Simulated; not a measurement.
Worked example: C2H3Br + C3H8S → C2H4S + C3H7Br

Species: C2H3Br `C=CBr`, singlet; C3H8S (2-propanethiol) `CC(C)S`, singlet; C2H4S `C=CS`, singlet; C3H7Br (2-bromopropane) `CC(C)Br`, singlet. The partners trade Br for SH; both sit on C, so the bond types are kept.

Shapes, held fixed at every level: PBE0-D4/def2-TZVP. Flexible molecules stand in one conformer, not always the lowest. Programs: an electronic-structure code. Electronic energies: no zero-point or thermal term.

At CCSD(T)/def2-TZVPP; 1 Eh = 2625.50 kJ/mol:

```
species   energy (Eh)
 C2H3Br  -2650.549247
  C3H8S   -516.649970
  C2H4S   -476.174603
 C3H7Br  -2691.029986
```

Task: Work out ΔE of the reaction at this level.

Result: 
1. Products less reactants: (-476.174603) + (-2691.029986) − [(-2650.549247) + (-516.649970)] = -0.005372 Eh = -14.1 kJ/mol.

Other levels give -19.4 (r2SCAN-D4/def2-TZVPP) to -14.1 kJ/mol (CCSD/def2-TZVPP). No measured value is set beside it here. Relativity is left out for Br. Outer-core shells of Br are correlated in most correlated rows, in sets that cover them unevenly.

Cost: 23 timed runs behind this (inputs of 6 to 12 atoms) took 0.9 s to 3.1 min of wall time each (median 4 s), on 2 to 4 threads of various AMD EPYC and Arm Neoverse processors (where recorded). Some hosts were shared with other jobs. The program was a development build.
